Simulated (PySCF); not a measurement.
# Ionisation energy along the 12-electron series

Calculated with PySCF 2.14 and a two-component X2C-1e Hamiltonian (Gaussian nucleus, no Breit or QED terms), each ion in its own even-tempered basis scaled to its charge; GMP2 freezes 1s2 and drops the highest virtual spinors. Values in eV. NIST values: (m) measured, (s) semi-empirical, (t) theoretical.

```csv
ion,configuration,GHF (spin-free),GMP2 (spin-free),GHF (screened spin-orbit),GMP2 (screened spin-orbit),NIST
Db(93+),[Ne] 3s2,16909.1,16911.9,16902.3,16906.6,16900 ± 400 (t)
Sg(94+),[Ne] 3s2,17344.2,17347.0,17336.9,17341.2,17300 ± 400 (t)
Bh(95+),[Ne] 3s2,17788.9,17791.8,17781.1,17785.4,17700 ± 400 (t)
```

Between Z = 105 and Z = 107 the GMP2 (screened spin-orbit) value grows as Z to the power 2.69.
